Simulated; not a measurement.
Geometry (Å), basis def2-TZVPD:
```xyz
3

Y      0.52103     0.25081    -0.19790
O     -0.75255     1.51293    -1.07369
Cl    -0.84116    -1.28735     0.95928
```

Output of a run of the program:

```
Functional definition: wB97M-V
integrals: 0.07 GiB planned
813 factors; their error is unknown
integrals: 0.11 GiB planned
203 factors; integrals over basis functions are off by at most 3.5e-5 eV
mean field: 0.86 GiB planned
mean field evaluation 1: about -15576.2142 eV, gradient 7.9e1 eV
mean field evaluation 2: about -15352.7784 eV, gradient 1.5e2 eV
mean field evaluation 4: about -15602.3115 eV, gradient 1.7e1 eV
mean field evaluation 8: about -15604.5885 eV, gradient 1.2e0 eV
mean field evaluation 16: about -15604.6248 eV, gradient 1.1e-1 eV
mean field evaluation 32: about -15604.6581 eV, gradient 4.6e-4 eV
mean field -15604.65808046 eV, -573.4606072396 hartree, gradient 9.9e-6 eV, S^2 0.755748; 3 other end points of the search recorded, 0 dependent functions left out
the calculation of the forces begins
reference -15604.65814970 eV, -573.4606097845 hartree; 18, 17 occupied and 108, 109 virtual orbitals, 813 factors
Total energy: -15604.65814970 eV, -573.4606097845 hartree
Atom 0 at     0.521028     0.250808    -0.197903 Å, force    -0.103902    -0.179860     0.133604 eV/Å
Atom 1 at    -0.752549     1.512930    -1.073690 Å, force    -0.027415     0.094990    -0.068024 eV/Å
Atom 2 at    -0.841160    -1.287350     0.959279 Å, force     0.131317     0.084870    -0.065580 eV/Å
Dipole moment:     1.565556     0.237633    -0.220555 e Å
```

Problem. Write an input that produces this run.

Solution. Several could match; the one computed here: 
Input:
```yaml
crystal:
  periodic: [false, false, false]
  atoms:
    - {symbol: Y, position_ang: [0.52102834, 0.25080810, -0.19790291]}
    - {symbol: O, position_ang: [-0.75254860, 1.51292989, -1.07369032]}
    - {symbol: Cl, position_ang: [-0.84115979, -1.28735028, 0.95927860]}
basis:
  gaussian:
    orbitals: def2-TZVPD
hamiltonian:
  xc: {name: wB97M-V}
total_charge: 1
magnetization: {spin_polarized: true, initial_magnetization: 1}
output: {forces: true}
```

The spin state was set by rule; other spins were not relaxed.
